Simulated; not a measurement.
Question: Md LXXXIX, 13 electrons, occupied as [Ne] 3s2 3p1. All-electron calculation, non-relativistic Kohn-Sham, LB94 model potential, spin-polarised, spherical densities, point nucleus; open shells are filled with parallel spins first (spin-orbit coupling, left out, can overturn this in heavy ions); relativity is left out, which matters for an element this heavy. Program: a radial shooting solver on a logarithmic mesh with Libxc functionals. Some entries of the table are withheld. Estimate them.

| orbital | occ. | eigenvalue (hartree) | r(max) (bohr) |
|---|---|---|---|
| 1s down | 1 | -4817.281 | 0.009936 |
| 1s up | 1 | -4817.278 | 0.009936 |
| 2s down | 1 | -1104.865 | 0.05329 |
| 2s up | 1 | -1104.847 | 0.05328 |
| 2p up | 3 | -1085.918 | 0.04114 |
| 2p down | 3 | -1085.801 | 0.04114 |
| 3s up | 1 | -470.4748 | (1) |
| 3s down | 1 | -469.9565 | (2) |
| 3p up | 1 | (3) | (4) |
| 3p down | 0 | (5) | (6) |
| 3d up | 0 | -453.4931 | 0.09689 |
| 3d down | 0 | -453.3988 | 0.09677 |
| 4s up | 0 | -260.0195 | 0.2626 |
| 4s down | 0 | -259.7735 | 0.2626 |

Answer: 
(1) 3s up r(max) (bohr): 0.1369
(2) 3s down r(max) (bohr): 0.1369
(3) 3p up eigenvalue (hartree): -463.4960
(4) 3p up r(max) (bohr): 0.1272
(5) 3p down eigenvalue (hartree): -463.0880
(6) 3p down r(max) (bohr): 0.1271

Cost: the run behind this needed 0.1 s of wall time on one thread (processor not recorded).
